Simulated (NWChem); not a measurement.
```json
[
 {"": "A", "SMILES": "FC[SiH2][SiH2]F", "formula": "CH6F2Si2", "geometry optimised at": "PBE0/def2-SVP"},
 {"": "B", "SMILES": "O[SiH2][Si@@H](F)Cl", "formula": "Si2H4OClF", "geometry optimised at": "PBE0/def2-SVP"},
 {"": "C", "SMILES": "OB(c1cccn1C)O", "formula": "C5H8BNO2", "geometry optimised at": "PBE0/def2-SVP"},
 {"": "D", "SMILES": "[SH][SnH]", "formula": "SnH2S, singlet", "geometry optimised at": "PBE0/def2-SVP"}
]
```

Problem. Rank by dipole moment, lowest first, as NWChem gives it at TPSSh/def2-SVP; def2 core potentials past Kr. Flexible species stand in one conformer each, which need not be the lowest.

Solution. B (0.64 D), A (1.36 D), D (1.85 D), C (3.26 D)
